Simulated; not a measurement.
The numbers below are computed, except where a source is named.
Polarisability of the rutherfordium ion Rf+, [Rn] 5f14 6d1 7s2, at imaginary frequency. Level of theory: scalar-relativistic Kohn-Sham, LDA (Slater exchange, Perdew-Wang correlation), spin-unpolarised, spherical densities, finite nucleus; Fermi nuclear charge, rms radius 5.95 fm (estimated from 0.836 A^(1/3) + 0.57 fm) (a radial shooting solver on a logarithmic mesh with Libxc functionals). Response by self-consistent Sternheimer equations with the Hartree and adiabatic LDA kernel, the relativistic mass of each level held fixed and spin-orbit coupling left out.

w (hartree)  alpha1(iw) (bohr^3)
0.00266                    44.13
0.0143                     43.98
0.0360                     43.19
0.0697                     40.95
0.118                      36.60
0.186                      30.21
0.280                      22.86
0.413                      16.08
0.605                      10.81
0.892                      7.094
1.35                       4.516
2.12                       2.688
3.59                       1.397
6.94                      0.5541
17.5                      0.1254

Static values: alpha1 = 44.13 bohr^3 (6.540 angstrom^3; uncoupled 79.74). C6 = 460.5, triple-dipole C9 = 13800 atomic units. One-pole (London) frequency 4 C6 / (3 alpha1^2) = 0.315 hartree, against 0.356 for minus the highest occupied eigenvalue.

Run time: the run behind this took 1.4 s of wall time on one thread (processor not recorded).
